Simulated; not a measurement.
Results of a calculation; reference values are marked as such.
Species: Rg. Configuration: [Rn] 5f14 6d10 7s1 (a chosen configuration; the ground configuration is not known). Code: a radial shooting solver on a logarithmic mesh with Libxc functionals. Model: scalar-relativistic Kohn-Sham, MS2 meta-GGA, spin-polarised, spherical densities, finite nucleus; open shells are filled with parallel spins first (spin-orbit coupling, left out, can overturn this in heavy ions); meta-GGA in the generalised Kohn-Sham scheme; Fermi nuclear charge, rms radius 6.05 fm (estimated from 0.836 A^(1/3) + 0.57 fm).

Radial electron density D(r) = 4 pi r^2 rho(r):

```
   r/bohr * D(r) (the largest magnitude, 231, reaches the edge; | marks zero)
 0.002146 |                            *
 0.002932 |                                  *
 0.004005 |                                       *
 0.005471 |                                         *
 0.007475 |                                       *
  0.01021 |                                   *
  0.01395 |                                  *
  0.01906 |                                         *
  0.02604 |                                                    *
  0.03557 |                                                     *
   0.0486 |                                            *
  0.06639 |                                             *
   0.0907 |                                                      *
   0.1239 |                                           *
   0.1693 |                                     *
   0.2313 |                                         *
   0.3159 |                        *
   0.4316 |                *
   0.5897 |               *
   0.8056 |        *
    1.101 |    *
    1.503 |  *
    2.054 |*
    2.806 *
    3.834 *
    5.237 *
    7.155 *
```

D(r) has 5 maxima, at r = 0.00538, 0.0315, 0.0914, 0.217, 0.498 bohr, and minima at 0.0125, 0.0561, 0.156, 0.411 bohr, inside which lie 1.78, 10.53, 30.22, 62.73 electrons.

Cost: the run behind this took 0.46 s (wall time) on one thread (processor not recorded).
